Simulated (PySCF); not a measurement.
## A survey of 19F NMR shifts

PySCF calculation with geometry: GFN2-xTB and GIAO PBE0/pcSseg-1 shieldings; one averaged value for each set of equivalent atoms, gas phase, one computed conformer, no relativistic terms.

Shieldings were converted by a linear fit to measured shifts: 19F (scatter 6.0 ppm rms, 7.0 ppm with the 5 outliers that the fit left out vs CFCl3, solution or neat liquid, with a term for F on sp3 carbon). A few per cent of atoms miss by over 2 rms, more outside the fitted compound classes.

Q: Give the 19F shifts of `C[SiH2]N[SiH2]C(F)(F)F`, `CC(C)OC1=C(CF)C1`, `C#C[SiH2][C@@H](CF)C[SiH2]C`, `CN[SiH2][SiH2]C(F)(F)F`, `F[C@@H]1[SiH2]C=C[SiH2][C@@H]1C[SiH3]`, `FC(F)(F)CN([SiH3])[SiH3]`.

A: 
```json
{"compound": "C[SiH2]N[SiH2]C(F)(F)F", "environment": "fluorine of a CF3 group (×3)", "δ (ppm)": "-60.2"}
{"compound": "CC(C)OC1=C(CF)C1", "environment": "fluorine on an sp3 carbon", "δ (ppm)": "-210.2"}
{"compound": "C#C[SiH2][C@@H](CF)C[SiH2]C", "environment": "fluorine on an sp3 carbon", "δ (ppm)": "-221.0"}
{"compound": "CN[SiH2][SiH2]C(F)(F)F", "environment": "fluorine of a CF3 group (×3)", "δ (ppm)": "-49.7"}
{"compound": "F[C@@H]1[SiH2]C=C[SiH2][C@@H]1C[SiH3]", "environment": "fluorine on an sp3 carbon", "δ (ppm)": "-221.8"}
{"compound": "FC(F)(F)CN([SiH3])[SiH3]", "environment": "fluorine of a CF3 group (×3)", "δ (ppm)": "-73.4"}
```

Q: Order these by 19F shift, lowest first.
A. FC(F)(F)CN([SiH3])[SiH3]
B. CC[C@@]12CO[C@@H](C1)[C@@H]2F
C. FC(F)(F)[SiH2]CN[SiH3]
D. C=C[C@H]([SiH3])[SiH2]/C=C/CF

A: D (-215.0 ppm, fluorine on an sp3 carbon), B (-175.9 ppm, fluorine on an sp3 carbon), A (-73.4 ppm, fluorine of a CF3 group), C (-56.8 ppm, fluorine of a CF3 group).

Time and hardware: 10 timed runs behind this (PBE0/pcSseg-1 NMR shielding; inputs of 16 to 22 atoms) needed 33 s to 2 min of wall time each (median 60 s), on one thread of Arm Neoverse N1 or Arm Neoverse V1. The hosts were shared, so the times are rough.
